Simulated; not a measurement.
## A basis-limit estimate, worked out

An elementary step of CH$_{7}$NO$_{2}$Si, singlet (CH₇NO₂Si ([CH3][NH][SiH]([OH])[OH]) → SiH₂O₂ ([OH][Si][OH]) + CH₅N ([CH3][NH2]) (still joined by a long Si–N bond); bonds formed: N2–H4; bonds broken: Si1–H4; bonds weakened to dative contacts: Si1–N2). “Start” is the structure reached by relaxing down from the saddle towards the reactants; PBE0-D4/def2-TZVP structures. The saddle:

```xyz
12
angstrom
Si -0.9912 0.9574 0.0255
N -0.0586 -0.5682 -0.5757
C 0.4837 -1.5472 0.3448
H -1.4525 -0.5026 -0.4667
O -0.6600 2.0409 -1.1803
O -0.2713 1.3982 1.4465
H 0.3196 -0.6056 -1.5164
H -0.1386 -1.5570 1.2463
H 1.5018 -1.2990 0.6599
H 0.4835 -2.5527 -0.0836
H 0.2553 2.3048 -1.3134
H 0.5284 1.9308 1.4128
```

Program: an electronic-structure code. Basis: def2-TZVPP and def2-QZVPP. Cores are frozen in the correlated methods.

Energies in eV:

| quantity | saddle | start |
| --- | --- | --- |
| Hartree–Fock, triple zeta (X = 3) | -14562.33588 | -14566.52144 |
| Hartree–Fock, quadruple zeta (X = 4) | -14562.93619 | -14567.12007 |
| MP2 correlation, X = 3 | -27.77432 | -26.97533 |
| MP2 correlation, X = 4 | -29.85068 | -29.04207 |
| CCSD(T) correlation, X = 3 | -29.67241 | -28.85870 |

**Question.** Work out the barrier at the basis limit: extrapolate Hartree–Fock as E(X) = E∞ + A exp(−7.88 √X) and the MP2 correlation as E(X) = E∞ + B X^−2.97 (the exponents that Neese and Valeev fitted for def2-TZVPP and QZVPP), then add CCSD(T) − MP2 in triple zeta.

**Answer.** Each step is linear, so take the differences first (saddle − start): Hartree–Fock 4.18556 (X = 3) and 4.18388 (X = 4); MP2 correlation -0.79899 and -0.80861; CCSD(T) correlation -0.81371.
Two points give E∞ = E(4) + w [E(4) − E(3)], with w = 1/(exp(7.88 (2 − √3)) − 1) = 0.1377 for Hartree–Fock and w = 1/((4/3)^2.97 − 1) = 0.7407 for the correlation.
Hartree–Fock: 4.18388 + 0.1377 × (-0.00168) = 4.1836 eV.
MP2 correlation: -0.80861 + 0.7407 × (-0.00962) = -0.8157 eV.
CCSD(T) − MP2: -0.81371 − (-0.79899) = -0.0147 eV.
Sum: 4.1836 + (-0.8157) + (-0.0147) = 3.3532 eV, or 77.33 kcal/mol. Plain CCSD(T) in triple zeta gives 3.3718 eV, so the larger basis shifts the result by -0.0186 eV.

No T1 diagnostic of these runs exceeds 0.014. The restricted Hartree–Fock reference is unstable towards an unrestricted one at one or more of these structures.

Losses and insertions of silylenes and their heavier kin drive the gas-phase chemistry of silicon and germanium vapour deposition.

Labels in which every atom is bracketed show which atoms are joined, not bond orders.

For scale, one of the runs: CCSD(T)/def2-TZVPP, 264 basis functions, launched by `dft run in.yaml --threads 8 --pin off --events-out ev --progress --plain --max-ram 19148MiB`. Time: 110 s of wall clock on 8 CPU threads of an Arm Neoverse V1; the host was shared. Peak host memory: 6.7 GiB.
